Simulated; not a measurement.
Starting geometry (Å) of InF, run in an excited spin state (its ground state is a closed-shell singlet), basis def2-TZVP:
```xyz
2

In     0.00000     0.00000    -0.30797
F      0.00000     0.00000     1.67675
```

Output of a run of the program:

```
WARN dft: RAYON_NUM_THREADS=1 ignored (pool sized by the plan → 1); use --threads N
Functional definition: HF
integrals: 0.02 GiB planned
742 factors; integrals over basis functions are off by at most 4.7e-4 eV
mean field: 0.24 GiB planned
mean field evaluation 1: about -7852.3233 eV, gradient 2.1e1 eV
mean field evaluation 2: about -7852.3282 eV, gradient 2.1e1 eV
mean field evaluation 4: about -7854.4976 eV, gradient 2.5e0 eV
mean field evaluation 8: about -7854.6630 eV, gradient 4.6e-1 eV
mean field evaluation 16: about -7846.9540 eV, gradient 3.3e1 eV
mean field evaluation 32: about -7849.4902 eV, gradient 1.9e1 eV
mean field -7854.67043114 eV, -288.6538142577 hartree, gradient 2.2e-5 eV, S^2 2.006156; 0 other end points of the search recorded, 0 dependent functions left out
the calculation of the forces begins
reference -7854.67043114 eV, -288.6538142577 hartree; 16, 14 occupied and 65, 67 virtual orbitals, 742 factors
relax step   1: F+E_penalty+E_count = -7854.67043114 eV  Δ(F+E_penalty+E_count) = +0.000e0 eV  max|allowed force component| = 1.009e0 eV/Å  Δτ_max = 0.0000 Å  (70 SCF iters, accepted)
these checks for a lower state are left out or cut short: starts, cluster_reference, orbital_swaps, neighbouring_geometries, increment
integrals: 0.02 GiB planned
742 factors; integrals over basis functions are off by at most 5.2e-4 eV
mean field: 0.24 GiB planned
mean field -7854.69726689 eV, -288.6548004530 hartree, gradient 1.5e-5 eV, S^2 2.005564; 0 other end points of the search recorded, 0 dependent functions left out
the calculation of the forces begins
reference -7854.69726689 eV, -288.6548004530 hartree; 16, 14 occupied and 65, 67 virtual orbitals, 742 factors
relax step   2: F+E_penalty+E_count = -7854.69726689 eV  Δ(F+E_penalty+E_count) = -2.684e-2 eV  max|allowed force component| = 1.074e-1 eV/Å  Δτ_max = 0.0232 Å  (39 SCF iters, accepted)
these checks for a lower state are left out or cut short: starts, cluster_reference, orbital_swaps, neighbouring_geometries, increment
integrals: 0.02 GiB planned
742 factors; integrals over basis functions are off by at most 5.2e-4 eV
mean field: 0.24 GiB planned
mean field -7854.69752727 eV, -288.6548100219 hartree, gradient 2.1e-5 eV, S^2 2.005511; 0 other end points of the search recorded, 0 dependent functions left out
the calculation of the forces begins
reference -7854.69752727 eV, -288.6548100219 hartree; 16, 14 occupied and 65, 67 virtual orbitals, 742 factors
relax step   3: F+E_penalty+E_count = -7854.69752727 eV  Δ(F+E_penalty+E_count) = -2.604e-4 eV  max|allowed force component| = 5.210e-3 eV/Å  Δτ_max = 0.0025 Å  (33 SCF iters, accepted)
these checks for a lower state are left out or cut short: starts, cluster_reference, orbital_swaps, neighbouring_geometries, increment
integrals: 0.02 GiB planned
742 factors; integrals over basis functions are off by at most 5.2e-4 eV
mean field: 0.24 GiB planned
mean field -7854.69752750 eV, -288.6548100306 hartree, gradient 1.3e-5 eV, S^2 2.005515; 0 other end points of the search recorded, 0 dependent functions left out
the calculation of the forces begins
reference -7854.69752750 eV, -288.6548100306 hartree; 16, 14 occupied and 65, 67 virtual orbitals, 742 factors
relax step   4: F+E_penalty+E_count = -7854.69752750 eV  Δ(F+E_penalty+E_count) = -2.348e-7 eV  max|allowed force component| = 4.070e-3 eV/Å  Δτ_max = 0.0002 Å  (28 SCF iters, accepted)
these checks for a lower state are left out or cut short: starts, cluster_reference, orbital_swaps, neighbouring_geometries, increment
integrals: 0.02 GiB planned
742 factors; integrals over basis functions are off by at most 5.2e-4 eV
mean field: 0.24 GiB planned
mean field evaluation 64: about -7854.6975 eV, gradient 1.7e-5 eV
mean field -7854.69752787 eV, -288.6548100441 hartree, gradient 1.7e-5 eV, S^2 2.005514; 0 other end points of the search recorded, 0 dependent functions left out
the calculation of the forces begins
reference -7854.69752787 eV, -288.6548100441 hartree; 16, 14 occupied and 65, 67 virtual orbitals, 742 factors
relax step   5: F+E_penalty+E_count = -7854.69752787 eV  Δ(F+E_penalty+E_count) = -3.684e-7 eV  max|allowed force component| = 1.731e-6 eV/Å  Δτ_max = 0.0001 Å  (27 SCF iters, accepted)
integrals: 0.02 GiB planned
742 factors; integrals over basis functions are off by at most 5.2e-4 eV
mean field: 0.24 GiB planned
mean field evaluation 96: about -7850.0218 eV, gradient 7.4e-1 eV
mean field -7854.69752787 eV, -288.6548100441 hartree, gradient 1.7e-5 eV, S^2 2.005514; 1 other end points of the search recorded, 0 dependent functions left out
the calculation of the forces begins
reference -7854.69752787 eV, -288.6548100441 hartree; 16, 14 occupied and 65, 67 virtual orbitals, 742 factors
Total energy: -7854.69752787 eV, -288.6548100441 hartree
Atom 0 at    -0.000000     0.000000    -0.282310 Å, force    -0.000000    -0.000000    -0.000002 eV/Å
Atom 1 at     0.000000    -0.000000     1.651083 Å, force     0.000000    -0.000000     0.000002 eV/Å
Dipole moment:    -0.000000    -0.000000    -0.681354 e Å
```

Task: Write an input that produces this run.

Result: One answer among several that fit: 
Input:
```yaml
crystal:
  periodic: [false, false, false]
  atoms:
    - {symbol: In, position_ang: [-0.00000000, -0.00000000, -0.30797384]}
    - {symbol: F, position_ang: [0.00000000, 0.00000000, 1.67674645]}
basis:
  gaussian:
    orbitals: def2-TZVP
hamiltonian:
  xc: {name: HF}
magnetization: {spin_polarized: true, initial_magnetization: 2}
relax: {f_tol: 0.003, max_steps: 100}
```
